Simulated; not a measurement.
**Worked example: the step energy**

An elementary step of CH9FSi2, singlet (CH₈Si₂ ([CH3][SiH2][SiH3]) + HF → CH₅FSi ([CH3][SiH2][F]) + SiH₄; Si–Si, H–F broken or loosened, Si–F, Si–H formed or tightened). “Start” and “end” are the PBE0-D4/def2-TZVP structures reached by relaxing down either side of its saddle point, with the molecules still in contact.

Computed with an electronic-structure code (basis: def2-TZVPP and def2-QZVPP); correlated methods freeze the cores.

Energies in eV:

| quantity | end | start |
| --- | --- | --- |
| Hartree–Fock, triple zeta (X = 3) | -19607.31423 | -19605.57693 |
| Hartree–Fock, quadruple zeta (X = 4) | -19608.01445 | -19606.24597 |
| MP2 correlation, X = 3 | -19.16430 | -19.48977 |
| MP2 correlation, X = 4 | -20.67167 | -21.01618 |
| CCSD(T) correlation, X = 3 | -21.43185 | -21.80627 |

(1) Work out the step energy at the basis limit: extrapolate Hartree–Fock as E(X) = E∞ + A exp(−7.88 √X) and the MP2 correlation as E(X) = E∞ + B X^−2.97 (the exponents that Neese and Valeev fitted for def2-TZVPP and QZVPP), then add CCSD(T) − MP2 in triple zeta.

T1 diagnostic: at most 0.014.

Answers

(1) Each step is linear, so take the differences first (end − start): Hartree–Fock -1.73730 (X = 3) and -1.76848 (X = 4); MP2 correlation 0.32547 and 0.34451; CCSD(T) correlation 0.37442.
Two points give E∞ = E(4) + w [E(4) − E(3)], with w = 1/(exp(7.88 (2 − √3)) − 1) = 0.1377 for Hartree–Fock and w = 1/((4/3)^2.97 − 1) = 0.7407 for the correlation.
Hartree–Fock: -1.76848 + 0.1377 × (-0.03118) = -1.7728 eV.
MP2 correlation: 0.34451 + 0.7407 × 0.01904 = 0.3586 eV.
CCSD(T) − MP2: 0.37442 − 0.32547 = 0.0489 eV.
Sum: -1.7728 + 0.3586 + 0.0489 = -1.3653 eV, or -31.48 kcal/mol. Plain CCSD(T) in triple zeta gives -1.3629 eV, so the larger basis shifts the result by -0.0024 eV.

Labels in which every atom is bracketed show which atoms are joined, not bond orders.

For scale, one of the runs: CCSD(T)/def2-TZVPP, 272 basis functions, launched by `dft run in.yaml --threads 8 --pin off --events-out ev --progress --plain --max-ram 19148MiB`. The run took 100 s on 8 CPU threads of an Arm Neoverse V1 (shared host), with 6.9 GiB of host memory at its peak.
